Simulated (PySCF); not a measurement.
**Ionisation energy of Po²⁺ by level of theory**

Po²⁺ [Xe] 4f14 5d10 6s2 6p2 (3P) → Po³⁺ [Xe] 4f14 5d10 6s2 6p1 (2P), as a difference of total energies. Computed with PySCF 2.14 in x2c-TZVPPall with one added diffuse shell each of s, p, d, f type (12s8p7d4f, 99 functions), with scalar relativity by spin-free X2C-1e. Correlated levels: valence: [Xe] 4f14 5d10 frozen; valence and next inner shell: [Kr] 4d10 4f14 frozen. The calculations carry no spin-orbit coupling.

Q: Order these methods by the ionisation energy they give, lowest first.
A. MP2 (valence)
B. SCS-MP2 (valence)
C. LDA
D. BLYP

A: B (25.869 eV), A (25.925 eV), D (26.044 eV), C (26.436 eV).

Spin-orbit coupling is strong in these open shells (close to jj coupling). The scalar numbers leave it out and a first-order estimate fails, so it can dominate the gap to the real levels.

Errors of the correlated levels include the incompleteness of this basis and the frozen core.

For comparison: 27.3 ± 0.7 eV (semi-empirical (NIST evaluation); NIST Atomic Spectra Database, ionization energies).
